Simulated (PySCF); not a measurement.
Fe, quintet.

Here is a job for PySCF.
```python
from pyscf import gto, scf

mol = gto.M(
    atom='''
Fe    0.00000000    0.00000000    0.00000000
''',
    basis='aug-cc-pvdz',
    spin=4,
    verbose=4,
)

mf = scf.UHF(mol)
mf.kernel()
```

Q: What does this run give for the number of basis functions, HOMO energy, <S^2>?

A: 
```yaml
number_of_basis_functions: 59
HOMO energy: -6.30 eV
"<S^2>": 6.014
```

The SCF converged on an excited quintet, 3d7 4s1, and not on the atom's 3d6 4s2 ground state. The HOMO energy and <S^2> belong to that excited state.
